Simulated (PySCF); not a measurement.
Compound: methyl ethanesulfonate, C3H8O3S.
Cartesian coordinates in Å at the PBE0-D3(BJ)/def2-SVP level; atoms count from 1:
```
atom  x, y, z in Å
C1    -1.871    0.865    0.411
C2    -1.072   -0.415    0.510
S3     0.062   -0.623   -0.854
O4     0.808   -1.852   -0.653
O5    -0.639   -0.346   -2.087
O6     1.074    0.635   -0.643
C7     2.214    0.437    0.180
H8    -1.210    1.743    0.432
H9    -2.441    0.889   -0.528
H10   -2.574    0.938    1.253
H11   -1.700   -1.317    0.457
H12   -0.465   -0.489    1.426
H13    2.841    1.327    0.045
H14    2.767   -0.462   -0.125
H15    1.935    0.351    1.244
```

The closed-shell ground state was solved at several levels (PySCF, density fitting, gas phase, non-relativistic).

```csv
level,basis functions,total energy (Eh),HOMO (eV),LUMO (eV),gap (eV),dipole (D)
PBE0/pcSseg-1,166,-742.3588,-8.92,0.86,9.78,4.50
KT2/pcSseg-1,166,-751.2695,-7.41,-0.18,7.23,4.22
```

Q: What might CAM-B3LYP/def2-SVPD (220 basis functions) give for the same quantities?

A: Total energy -742.4433 Eh, HOMO -10.48 eV, LUMO 0.83 eV, gap 11.31 eV, dipole 4.67 D.

Q: Over all these levels, which gives the widest orbital gap and which the narrowest?

A: CAM-B3LYP/def2-SVPD (range-separated hybrid) has the widest, 11.31 eV, and KT2/pcSseg-1 (GGA) the narrowest, 7.23 eV. Functional and basis both differ between the two, so the spread mixes both effects.

Q: How far do the dipole and the HOMO energy spread over the levels?

A: The dipole runs from 4.22 to 4.67 D (mean 4.47 D) and the HOMO from -10.48 to -7.41 eV.

One conformer stands for the species.

Wall times with 15 atoms in the input: PBE0/pcSseg-1 NMR shielding, 17 s; KT2/pcSseg-1 NMR shielding, 24 s; TDDFT CAM-B3LYP/def2-SVPD, 4.6 min. They ran on one thread (processor not recorded). Each time covers all that its run computed.
